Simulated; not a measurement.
AlFH4OSSi, SMILES `[F][Al]([SH])[O][SiH3]`. The species carries charge 0 and has multiplicity 1.

```xyz
9

F     0.897    1.954   -1.971
Al    0.875    1.248   -0.490
S     2.182    2.065    1.022
O    -0.125   -0.050   -0.187
Si   -1.159   -1.304   -0.100
H     1.765    1.164    1.930
H    -2.558   -0.803   -0.072
H    -0.981   -2.196   -1.274
H    -0.896   -2.078    1.142
```

**Question.** List the harmonic frequencies (cm⁻¹, unscaled) at PBE0-D4/def2-TZVP. (An estimate is asked.)

**Answer.** The calculation gave: 14, 29, 65, 149, 232, 259, 266, 420, 600, 690, 732, 734, 873, 955, 957, 988, 1162, 2223, 2226, 2226, 2708.

Wall-clock time of a run on this molecule: PBE0-D4/def2-TZVP vibrational analysis, 2.1 min. It ran on 4 threads of Arm Neoverse V1. Shared host; development build.
